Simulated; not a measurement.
# Nudged elastic band run: CH$_{3}$BOSe

Input file:

```yaml
crystal:
  periodic: [false, false, false]
  atoms:
    - { symbol: Se, position_ang: [-1.617943, 0.744465, -0.774092] }
    - { symbol: C, position_ang: [-0.306561, 0.173712, 0.518771] }
    - { symbol: B, position_ang: [1.024155, -0.490031, 0.202395] }
    - { symbol: O, position_ang: [0.043658, -1.309576, 0.552414] }
    - { symbol: H, position_ang: [-0.684367, 0.822102, -1.916444] }
    - { symbol: H, position_ang: [-0.561954, 0.543274, 1.517559] }
    - { symbol: H, position_ang: [2.164313, -0.552046, -0.146305] }
magnetization:
  spin_polarized: true
basis:
  gaussian: { orbitals: def2-SVP }
hamiltonian:
  xc: b3lyp
  dispersion: d4
neb:
  order_check: false
  images: 9
  f_tol: 0.03
  max_iterations: 36
  final_atoms:
    - { symbol: Se, position_ang: [-1.89500225, -0.26964014, -0.22606517] }
    - { symbol: C, position_ang: [0.18533872, 0.061836, 0.33650583] }
    - { symbol: B, position_ang: [-0.41951656, 0.65076279, -0.94660344] }
    - { symbol: O, position_ang: [1.04695488, -0.98006984, 0.27462158] }
    - { symbol: H, position_ang: [-0.13253599, 1.27752284, -1.92359837] }
    - { symbol: H, position_ang: [0.145669, 0.59228986, 1.29668137] }
    - { symbol: H, position_ang: [1.13039319, -1.40080151, 1.1427562] }
  initial_path:
    images:
      - { positions_ang: [[-1.617943, 0.744465, -0.774092], [-0.306561, 0.173712, 0.518771], [1.024155, -0.490031, 0.202395], [0.043658, -1.309576, 0.552414], [-0.684367, 0.822102, -1.916444], [-0.561954, 0.543274, 1.517559], [2.164313, -0.552046, -0.146305]] }
      - { positions_ang: [[-1.58303863, 0.60142723, -0.84441985], [-0.28131398, 0.15988889, 0.47267752], [1.06781977, -0.44539569, 0.12366551], [0.11076834, -1.26901856, 0.55420678], [-0.80467106, 0.9682686, -1.81734253], [-0.50894859, 0.58497568, 1.45351478], [2.06068516, -0.66824615, 0.01199579]] }
      - { positions_ang: [[-1.54813427, 0.45838946, -0.91474769], [-0.25606697, 0.14606579, 0.42658405], [1.11148454, -0.40076038, 0.04493602], [0.17787869, -1.22846113, 0.55599955], [-0.92497512, 1.1144352, -1.71824105], [-0.45594319, 0.62667736, 1.38947055], [1.95705732, -0.78444631, 0.17029657]] }
      - { positions_ang: [[-1.5132299, 0.3153517, -0.98507554], [-0.23081995, 0.13224268, 0.38049057], [1.15514932, -0.35612506, -0.03379347], [0.24498903, -1.18790369, 0.55779233], [-1.04527919, 1.2606018, -1.61913958], [-0.40293778, 0.66837905, 1.32542633], [1.85342948, -0.90064646, 0.32859736]] }
      - { positions_ang: [[-1.47832554, 0.17231393, -1.05540338], [-0.20557294, 0.11841957, 0.3343971], [1.19881409, -0.31148975, -0.11252296], [0.31209937, -1.14734625, 0.5595851], [-1.16558325, 1.4067684, -1.52003811], [-0.34993237, 0.71008073, 1.2613821], [1.74980164, -1.01684662, 0.48689814]] }
      - { positions_ang: [[-1.44342117, 0.02927616, -1.12573123], [-0.18032592, 0.10459646, 0.28830362], [1.24247886, -0.26685444, -0.19125244], [0.37920971, -1.10678882, 0.56137788], [-1.28588731, 1.552935, -1.42093663], [-0.29692697, 0.75178241, 1.19733788], [1.6461738, -1.13304677, 0.64519893]] }
      - { positions_ang: [[-1.53373739, -0.0305071, -0.94579802], [-0.10719299, 0.09604437, 0.29794406], [0.91007978, -0.083331, -0.34232264], [0.51275875, -1.08144502, 0.50402662], [-1.05521705, 1.49785257, -1.52146898], [-0.20840777, 0.7198839, 1.21720658], [1.54301768, -1.18659772, 0.74471038]] }
      - { positions_ang: [[-1.6240536, -0.09029036, -0.76586481], [-0.03406006, 0.08749228, 0.3075845], [0.57768069, 0.10019245, -0.49339284], [0.64630778, -1.05610123, 0.44667536], [-0.82454678, 1.44277014, -1.62200133], [-0.11988858, 0.68798539, 1.23707527], [1.43986156, -1.24014867, 0.84422184]] }
      - { positions_ang: [[-1.71436982, -0.15007362, -0.5859316], [0.03907287, 0.07894019, 0.31722495], [0.24528161, 0.2837159, -0.64446304], [0.77985681, -1.03075743, 0.3893241], [-0.59387652, 1.38768771, -1.72253367], [-0.03136939, 0.65608688, 1.25694397], [1.33670544, -1.29369962, 0.94373329]] }
      - { positions_ang: [[-1.80468603, -0.20985688, -0.40599838], [0.1122058, 0.0703881, 0.32686539], [-0.08711748, 0.46723934, -0.79553324], [0.91340585, -1.00541364, 0.33197284], [-0.36320625, 1.33260527, -1.82306602], [0.05714981, 0.62418837, 1.27681267], [1.23354932, -1.34725056, 1.04324474]] }
      - { positions_ang: [[-1.89500225, -0.26964014, -0.22606517], [0.18533872, 0.061836, 0.33650583], [-0.41951656, 0.65076279, -0.94660344], [1.04695488, -0.98006984, 0.27462158], [-0.13253599, 1.27752284, -1.92359837], [0.145669, 0.59228986, 1.29668137], [1.13039319, -1.40080151, 1.1427562]] }
```

Command:

```bash
$ dft run input.yaml --threads 2 --pin off --max-ram 3072MiB --backend cpu --events-out ev --progress --plain --runs-dir out
```

Output, in part (warnings, iteration lines):

```
NEB end point (image 0): max|allowed force component| = 5.961e-3 eV/Å (the criterion of neb.relax_end_points is 1.000e-2)
NEB end point (image 10): max|allowed force component| = 1.014e-2 eV/Å (the criterion of neb.relax_end_points is 1.000e-2)
NEB iter   1: max|band force component| = 6.193e1 eV/Å  barrier→ = 16.1299 eV  barrier← = 16.1508 eV  Δτ_max = 0.2000 Å  (446 SCF iters)
NEB iter   2: max|band force component| = 7.546e0 eV/Å  barrier→ = 5.5767 eV  barrier← = 5.5976 eV  Δτ_max = 0.2000 Å  (335 SCF iters)
NEB iter   3: max|band force component| = 4.804e0 eV/Å  barrier→ = 4.8115 eV  barrier← = 4.8324 eV  Δτ_max = 0.2000 Å  (312 SCF iters)
NEB iter   4: max|band force component| = 3.697e0 eV/Å  barrier→ = 4.6299 eV  barrier← = 4.6508 eV  Δτ_max = 0.2000 Å  (368 SCF iters)
NEB iter   5: max|band force component| = 1.752e0 eV/Å  barrier→ = 4.1113 eV  barrier← = 4.1322 eV  Δτ_max = 0.2000 Å  (340 SCF iters)
NEB iter   6: max|band force component| = 1.094e1 eV/Å  barrier→ = 4.7352 eV  barrier← = 4.7561 eV  Δτ_max = 0.2000 Å  (421 SCF iters)
NEB iter   7: max|band force component| = 2.700e0 eV/Å  barrier→ = 4.3757 eV  barrier← = 4.3966 eV  Δτ_max = 0.1967 Å  (364 SCF iters)
NEB iter   8: max|band force component| = 1.691e1 eV/Å  barrier→ = 5.7406 eV  barrier← = 5.7615 eV  Δτ_max = 0.1012 Å  (360 SCF iters)
NEB iter   9: max|band force component| = 1.297e1 eV/Å  barrier→ = 5.2940 eV  barrier← = 5.3149 eV  Δτ_max = 0.2000 Å  (353 SCF iters)
NEB iter  10: max|band force component| = 2.160e0 eV/Å  barrier→ = 4.0027 eV  barrier← = 4.0236 eV  Δτ_max = 0.2000 Å  (353 SCF iters)
NEB iter  11: max|band force component| = 1.022e0 eV/Å  barrier→ = 4.1299 eV  barrier← = 4.1508 eV  Δτ_max = 0.1962 Å  (379 SCF iters)
NEB iter  12: max|band force component| = 9.292e-1 eV/Å  barrier→ = 4.2403 eV  barrier← = 4.2612 eV  Δτ_max = 0.1958 Å  (368 SCF iters)
NEB iter  13: max|band force component| = 3.714e0 eV/Å  barrier→ = 4.3290 eV  barrier← = 4.3499 eV  Δτ_max = 0.1009 Å  (359 SCF iters)
NEB iter  14: max|band force component| = 6.786e-1 eV/Å  barrier→ = 4.0959 eV  barrier← = 4.1168 eV  Δτ_max = 0.2000 Å  (371 SCF iters)
NEB iter  15: max|band force component| = 9.546e-1 eV/Å  barrier→ = 3.9678 eV  barrier← = 3.9887 eV  Δτ_max = 0.1011 Å  (381 SCF iters)
NEB iter  16: max|band force component| = 1.180e0 eV/Å  barrier→ = 3.8863 eV  barrier← = 3.9072 eV  Δτ_max = 0.0506 Å  (377 SCF iters)
NEB iter  17: max|band force component| = 7.106e-1 eV/Å  barrier→ = 3.8123 eV  barrier← = 3.8332 eV  Δτ_max = 0.0508 Å  (375 SCF iters)
NEB iter  18: max|band force component| = 4.635e-1 eV/Å  barrier→ = 3.7641 eV  barrier← = 3.7850 eV  CI = image 3  Δτ_max = 0.0995 Å  (384 SCF iters)
NEB iter  19: max|band force component| = 7.314e-1 eV/Å  barrier→ = 3.8614 eV  barrier← = 3.8823 eV  CI = image 3  Δτ_max = 0.1003 Å  (389 SCF iters)
NEB iter  20: max|band force component| = 8.712e-1 eV/Å  barrier→ = 3.9949 eV  barrier← = 4.0158 eV  CI = image 3  Δτ_max = 0.1004 Å  (403 SCF iters)
NEB iter  21: max|band force component| = 8.409e-1 eV/Å  barrier→ = 4.1170 eV  barrier← = 4.1379 eV  CI = image 3  Δτ_max = 0.1015 Å  (387 SCF iters)
NEB iter  22: max|band force component| = 7.305e-1 eV/Å  barrier→ = 4.2197 eV  barrier← = 4.2406 eV  CI = image 3  Δτ_max = 0.0500 Å  (373 SCF iters)
NEB iter  23: max|band force component| = 6.946e-1 eV/Å  barrier→ = 4.1938 eV  barrier← = 4.2148 eV  CI = image 3  Δτ_max = 0.1017 Å  (359 SCF iters)
NEB iter  24: max|band force component| = 4.677e-1 eV/Å  barrier→ = 4.1135 eV  barrier← = 4.1344 eV  CI = image 3  Δτ_max = 0.1013 Å  (464 SCF iters)
NEB iter  25: max|band force component| = 5.080e-1 eV/Å  barrier→ = 4.0380 eV  barrier← = 4.0589 eV  CI = image 3  Δτ_max = 0.1014 Å  (402 SCF iters)
NEB iter  26: max|band force component| = 3.239e-1 eV/Å  barrier→ = 3.9916 eV  barrier← = 4.0125 eV  CI = image 3  Δτ_max = 0.1015 Å  (400 SCF iters)
NEB iter  27: max|band force component| = 3.704e-1 eV/Å  barrier→ = 3.9770 eV  barrier← = 3.9979 eV  CI = image 3  Δτ_max = 0.0999 Å  (432 SCF iters)
NEB iter  28: max|band force component| = 4.117e-1 eV/Å  barrier→ = 3.9723 eV  barrier← = 3.9933 eV  CI = image 3  Δτ_max = 0.0715 Å  (503 SCF iters)
NEB iter  29: max|band force component| = 2.804e-1 eV/Å  barrier→ = 3.9680 eV  barrier← = 3.9889 eV  CI = image 3  Δτ_max = 0.0884 Å  (434 SCF iters)
NEB iter  30: max|band force component| = 7.440e-1 eV/Å  barrier→ = 3.9673 eV  barrier← = 3.9882 eV  CI = image 3  Δτ_max = 0.0438 Å  (422 SCF iters)
NEB iter  31: max|band force component| = 2.011e-1 eV/Å  barrier→ = 3.9672 eV  barrier← = 3.9882 eV  CI = image 3  Δτ_max = 0.0882 Å  (436 SCF iters)
NEB iter  32: max|band force component| = 9.372e-2 eV/Å  barrier→ = 3.9669 eV  barrier← = 3.9878 eV  CI = image 3  Δτ_max = 0.1379 Å  (480 SCF iters)
NEB iter  33: max|band force component| = 4.286e-1 eV/Å  barrier→ = 3.9667 eV  barrier← = 3.9876 eV  CI = image 3  Δτ_max = 0.0692 Å  (460 SCF iters)
NEB iter  34: max|band force component| = 2.741e-1 eV/Å  barrier→ = 3.9666 eV  barrier← = 3.9875 eV  CI = image 3  Δτ_max = 0.0570 Å  (423 SCF iters)
NEB iter  35: max|band force component| = 1.718e-1 eV/Å  barrier→ = 3.9666 eV  barrier← = 3.9875 eV  CI = image 3  Δτ_max = 0.0202 Å  (363 SCF iters)
NEB iter  36: max|band force component| = 9.858e-2 eV/Å  barrier→ = 3.9666 eV  barrier← = 3.9875 eV  CI = image 3  Δτ_max = 0.0089 Å  (338 SCF iters)
Error: NEB band did not converge after 36 iterations: max|band force component| = 9.86e-2 eV/Å (threshold 3.0e-2); raise `neb.max_iterations` in a new run, which can start from the last band evaluated (`neb.initial_path`, with `crystal.atoms` and `neb.final_atoms` set to its first and last images), …
```

It did not converge within its limit. The band didn't meet its force threshold, so its energies are provisional: the largest band force was still 0.10 eV/Å, and over the last iterations the top stayed at 3.97 eV.

Final band (atoms are numbered from 1 in the order of the input):

```csv
image,path coordinate (Å),energy (kJ/mol),Se1–H5 (Å),B3–O4 (Å),B3–H7 (Å)
0,0.00,0.0,1.48,1.32,1.19
1,0.47,64.4,1.48,1.34,1.16
2,0.94,262.9,1.48,1.53,1.18
3,1.41,382.7,1.48,1.80,1.39
4,2.39,310.3,1.48,2.49,2.40
5,3.38,324.7,1.48,2.58,2.92
6,4.37,296.3,1.46,2.54,2.66
7,5.36,267.7,1.89,2.58,2.69
8,6.35,8.5,2.74,2.57,2.64
9,7.33,23.3,2.91,2.54,3.02
10,8.32,-2.0,2.90,2.51,3.31
```

Time of the run: 38 min on 2 threads of Intel(R) Xeon(R) Processor @ 2.50GHz (Skylake/Cascade Lake) (shared host), peak memory 0.35 GiB.
